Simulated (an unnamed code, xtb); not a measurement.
## Two structures of CH6BSn

Structure a is a doublet given by its coordinates and structure b is `C[BH][SnH2]`, a doublet. Both are isolated molecules in the gas phase, relaxed with PBE0-D3(BJ)/def2-SVP; the shapes shown needn't be the lowest conformers.

a (Å):

```xyz
9

C     0.2692   -1.2788    0.9431
B     0.2287   -1.0908    2.4579
Sn    1.2011   -3.2905    1.0298
H    -0.7182   -1.4894    3.1008
H     1.1771   -0.6140    3.0427
H    -0.6723   -1.4543    0.4044
H     0.9852   -0.6890    0.3542
H     0.1973   -4.4289    1.8469
H     2.7595   -3.2450    1.7651
```

Close contacts (Å): C1–B2 1.53, C1–Sn3 2.22, B2–Sn3 2.80, C1–H6 1.10, C1–H7 1.10, B2–H4 1.21, B2–H5 1.21, Sn3–H8 1.72, Sn3–H9 1.72.

b (Å):

```xyz
9

C     0.1645   -0.8275    2.5074
B     1.1100   -1.4973    1.4579
Sn    0.8717   -3.5446    0.7531
H     0.7691   -0.4768    3.3641
H    -0.6571   -1.4467    2.8933
H    -0.2670    0.0910    2.0687
H     2.0421   -0.8948    0.9752
H    -0.3531   -4.6356    1.2580
H     1.8717   -4.3351   -0.3914
```

Quicker runs give these differences E(b) − E(a): GFN2-xTB +5.01 kcal/mol; HF/STO-3G +8.27 kcal/mol (at GFN2-xTB geometries); r2SCAN-D4/def2-SVP +2.80 kcal/mol (at GFN2-xTB geometries).

Problem. Estimate E(b) − E(a) at the level CCSD(T)/def2-SVP + ΔMP2/def2-TZVPP.

Solution. Too close to call at this level: CCSD(T)/def2-SVP + ΔMP2/def2-TZVPP gives E(b) − E(a) = −1.32 kcal/mol.

How the difference moves with the method:

```json
{"level": "GFN2-xTB", "geometry": "GFN2-xTB", "E(b) − E(a) (kcal/mol)": "+5.01", "departure from the last row (kcal/mol)": "+6.33", "job, with rough time for the two": "optimisation"}
{"level": "HF/STO-3G", "geometry": "GFN2-xTB", "E(b) − E(a) (kcal/mol)": "+8.27", "departure from the last row (kcal/mol)": "+9.60", "job, with rough time for the two": "single point, 2.4 s"}
{"level": "r2SCAN-D4/def2-SVP", "geometry": "GFN2-xTB", "E(b) − E(a) (kcal/mol)": "+2.80", "departure from the last row (kcal/mol)": "+4.12", "job, with rough time for the two": "single point, 8.1 s"}
{"level": "PBE0-D3(BJ)/def2-SVP", "geometry": "PBE0-D3(BJ)/def2-SVP", "E(b) − E(a) (kcal/mol)": "−4.17", "departure from the last row (kcal/mol)": "−2.85", "job, with rough time for the two": "optimisation, 4.1 min"}
{"level": "HF/def2-SVP", "geometry": "PBE0-D3(BJ)/def2-SVP", "E(b) − E(a) (kcal/mol)": "−1.42", "departure from the last row (kcal/mol)": "−0.09", "job, with rough time for the two": "part of the CCSD(T) run"}
{"level": "MP2/def2-SVP", "geometry": "PBE0-D3(BJ)/def2-SVP", "E(b) − E(a) (kcal/mol)": "−0.61", "departure from the last row (kcal/mol)": "+0.71", "job, with rough time for the two": "part of the CCSD(T) run"}
{"level": "CCSD(T)/def2-SVP", "geometry": "PBE0-D3(BJ)/def2-SVP", "E(b) − E(a) (kcal/mol)": "−1.74", "departure from the last row (kcal/mol)": "−0.42", "job, with rough time for the two": "single point"}
{"level": "CCSD(T)/def2-SVP + ΔMP2/def2-TZVPP", "geometry": "PBE0-D3(BJ)/def2-SVP", "E(b) − E(a) (kcal/mol)": "−1.32", "departure from the last row (kcal/mol)": "", "job, with rough time for the two": "single point, 72 s"}
```

GFN2-xTB, HF/STO-3G, r2SCAN-D4/def2-SVP put the two in the other order. The largest departure from CCSD(T)/def2-SVP + ΔMP2/def2-TZVPP is that of HF/STO-3G, 9.60 kcal/mol. The last row adds to CCSD(T) the change of the MP2 difference between the two basis sets, here +0.42 kcal/mol.

With harmonic frequencies from PBE0-D3(BJ)/def2-SVP (ideal gas, rigid rotor, one conformer each, 298.15 K, 1 atm): on the last row, ΔE + ΔZPE = −0.80, ΔH = −0.48, ΔG = −1.09 kcal/mol.

Open shells are spin-unrestricted. The correlated steps freeze 6 core orbitals; the filled d shell of Sn is correlated, in a basis made for valence electrons. Atoms past krypton carry core potentials in the def2 sets, other sets are all-electron and non-relativistic, and no spin–orbit term is included. Run with the unnamed code, xtb 6.7.1; the last row on 2 threads of Intel(R) Xeon(R) Processor @ 2.50GHz (Skylake/Cascade Lake) on a shared host.

Wall times with 9 atoms in the input: unnamed code (12 runs), 1.2 s to 3.8 min each. They ran on 2 threads of Intel Xeon at 2.5 GHz (Skylake/Cascade Lake). The machines were shared, and the unnamed code was a development build.
